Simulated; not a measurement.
Results of a calculation; reference values are marked as such.
Species: the lead ion Pb13+. Configuration: [Xe] 4f(5/2: 6, 7/2: 7) 5d(3/2: 2, 5/2: 0) (not the ground configuration).

Code: a radial shooting solver on a logarithmic mesh with Libxc functionals. Model: Dirac Kohn-Sham, BLYP, spin-unpolarised, spherical densities, finite nucleus; Fermi nuclear charge, rms radius 5.5012 fm.

Energy parts (eV):
part                       energy
total                  -567842.24
kinetic                 660631.62
electron-nucleus      -1418777.86
Hartree                 200676.74
exchange-correlation    -10372.74

Orbitals (lengths in bohr, moments of r in powers of bohr; r(max) is where P^2 peaks; r(90%) holds 90 % of the orbital's charge):
orbital,occ.,eigenvalue (eV),r(max),r(90%)
1s1/2,2,-88190.47,0.009845,0.0294
2s1/2,2,-15980.98,0.05739,0.105
2p1/2,2,-15365.02,0.04198,0.0918
2p3/2,4,-13175.29,0.04969,0.104
3s1/2,2,-4037.061,0.1615,0.256
3p1/2,2,-3757.583,0.1504,0.248
3p3/2,4,-3268.737,0.1659,0.270
3d3/2,4,-2806.804,0.1288,0.244
3d5/2,6,-2702.730,0.1331,0.250
4s1/2,2,-1112.479,0.3622,0.549
4p1/2,2,-991.0842,0.3595,0.557
4p3/2,4,-870.0120,0.3908,0.604
4d3/2,4,-671.5014,0.3815,0.625
4d5/2,6,-648.7029,0.3909,0.641
4f5/2,6,-391.4482,0.3437,0.688
4f7/2,7,-386.1539,0.3479,0.697
5s1/2,2,-379.4205,0.7701,1.14
5p1/2,2,-334.8988,0.7994,1.20
5p3/2,4,-307.4380,0.8637,1.29
5d3/2,2,-239.5177,0.9458,1.46
5d5/2,0,-235.0153,0.9657,1.48

The highest occupied level is 5d3/2 at -239.52 eV. Summed over all electrons, <r^2> = 16.30 bohr^2, which gives a Langevin (diamagnetic) susceptibility term of -12.9 x 10^-6 cm^3/mol.

Cost: the run behind this needed 0.16 s (wall time) on one thread (processor not recorded).
